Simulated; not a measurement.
Program: an electronic-structure code. Geometries: PBE0-D4/def2-TZVP. ΔE: electronic, gas phase. CBS: MP2 limit from def2 TZ/QZ plus the TZ coupled-cluster correction, frozen cores. DFT in def2-TZVPP. Scalar relativity is left out up to krypton. One conformer a species, not always the lowest.

Reaction (redistribution): `[SiH3][O][Zn][Cl]` + `CCOB(C)F` → `CC[O][Zn][Cl]` + `CB(F)O[SiH3]`

`[SiH3][O][Zn][Cl]`:

Cartesian coordinates in Å:
```
Si 0.005 -0.516 -1.099
O 0.262 -0.373 0.500
Zn 0.072 0.696 1.877
Cl -0.116 1.899 3.561
H 0.729 0.542 -1.861
H -1.444 -0.401 -1.428
H 0.492 -1.846 -1.551
```

`CCOB(C)F`:

Cartesian coordinates in Å:
```
C 0.595 0.907 1.871
C 0.575 -0.464 1.238
O 0.561 -0.367 -0.182
B -0.583 -0.374 -0.894
C -0.580 -0.249 -2.450
F -1.754 -0.494 -0.245
H 0.674 0.820 2.957
H 1.447 1.486 1.508
H -0.321 1.455 1.639
H -0.289 -1.037 1.585
H 1.478 -1.021 1.496
H -1.168 0.618 -2.764
H -1.060 -1.122 -2.902
H 0.427 -0.155 -2.857
```

`CC[O][Zn][Cl]`:

```xyz
10

C     1.163    0.578   -0.942
C     0.412   -0.006    0.232
O    -0.947   -0.141   -0.115
Zn   -2.227   -0.776    0.917
Cl   -3.841   -1.502    2.019
H     1.074   -0.074   -1.813
H     0.757    1.557   -1.205
H     2.223    0.694   -0.701
H     0.851   -0.979    0.500
H     0.534    0.649    1.107
```

`CB(F)O[SiH3]`:

Z-matrix (Å, degrees):
```
C
B 1 1.559
H 1 1.089 2 112.7
H 1 1.094 2 110.2 3 -121.7
H 1 1.094 2 110.2 3 121.7
F 2 1.342 1 119.1 3 179.7
O 2 1.351 1 123.2 3 -0.3
Si 7 1.659 2 131.9 1 180.0
H 8 1.483 7 110.2 2 -61.0
H 8 1.484 7 110.2 2 60.6
H 8 1.481 7 106.4 2 179.8
```

| species | PBE0 energy (Eh) |
| --- | --- |
| `[SiH3][O][Zn][Cl]` | -2605.67905 |
| `CCOB(C)F` | -318.94702 |
| `CC[O][Zn][Cl]` | -2393.60320 |
| `CB(F)O[SiH3]` | -531.01120 |

Task: Work out ΔE.

Result: ΔE = (-2393.60320) + (-531.01120) − (-2605.67905) − (-318.94702) = 0.01167 Eh = +30.6 kJ/mol. CCSD(T)/CBS gives +33.9 kJ/mol.

Largest T1 diagnostic among the species: 0.015.

From PBE to PBE0 (25 % exact exchange), in def2-TZVPP and without D4, ΔE moves by +4.5 kJ/mol.

Wall times of runs on species here (7 to 14 atoms): PBE0-D4/def2-TZVPP single point (4 runs), 2.8 to 4.8 s each on 2 to 4 threads, plus one NVIDIA H100 GPU for one of the runs; PBE0-D4/def2-TZVP relaxation (4 runs), 18 to 75 s each on 2 to 4 threads, plus one NVIDIA H100 GPU for one of the runs; CCSD(T)/def2-TZVPP single point (2 runs), 4.8 s to 2.6 min each on 2 to 4 threads, plus one NVIDIA H100 GPU for one of the runs; PBE0-D4/def2-TZVP vibrational analysis (3 runs), 87 s to 3.3 min each on 4 threads. They ran on AMD EPYC 7R13 or Arm Neoverse V1. The hosts and some GPUs were shared, and the program was a development build.
